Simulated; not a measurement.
The numbers below are computed, except where a source is named.
All-electron atom: Bk IV in [Rn] 5f6 6d1 7p1 (not the ground configuration). Code: a radial shooting solver on a logarithmic mesh with Libxc functionals. Model: scalar-relativistic Kohn-Sham, r2SCAN, spin-polarised, spherical densities, finite nucleus; open shells are filled with parallel spins first (spin-orbit coupling, left out, can overturn this in heavy ions); meta-GGA in the generalised Kohn-Sham scheme; Fermi nuclear charge, rms radius 5.82 fm (estimated from 0.836 A^(1/3) + 0.57 fm).

Normalised radial functions P(r) = r R(r), r in bohr:

```
   r/bohr * 5f down (the largest magnitude, 1.04, reaches the edge; | marks zero)
 0.002157                             *
 0.002531                             *
 0.002946                             *
 0.003458                             *
 0.004057                             *
 0.004761                             *
 0.005543                             *
 0.006505                             *
 0.007634                             *
 0.008958                             *
  0.01043                             *
  0.01224                             *
  0.01436                             *
  0.01685                             *
  0.01978                             *
  0.02302                             *
  0.02702                             *
  0.03171                             *
  0.03721                             *
  0.04332                             |*
  0.05083                             |*
  0.05965                             | *
     0.07                             |  *
   0.0815                             |   *
  0.09564                             |     *
   0.1122                             |       *
   0.1317                             |         *
   0.1533                             |           *
   0.1799                             |            *
   0.2111                             |             *
   0.2478                             |            *
   0.2885                             |          *
   0.3385                             |     *
   0.3972                            *|
   0.4662                     *       |
   0.5471             *               |
   0.6369       *                     |
   0.7474   *                         |
    0.877  *                          |
    1.029   *                         |
    1.198      *                      |
    1.406          *                  |
     1.65               *             |
    1.936                   *         |
    2.254                      *      |
    2.645                         *   |
    3.104                           * |
    3.643                            *|
    4.241                             *
    4.977                             *
     5.84                             *
    6.854                             *
    7.979                             *
    9.363                             *
    10.99                             *
```

5f down (empty): eigenvalue -40.645 eV, 1 radial node at r = 0.391 bohr, <r> = 1.09 bohr, 90 % of the charge inside 1.71 bohr.

The calculation behind this took 0.39 s of wall time on one thread (processor not recorded).
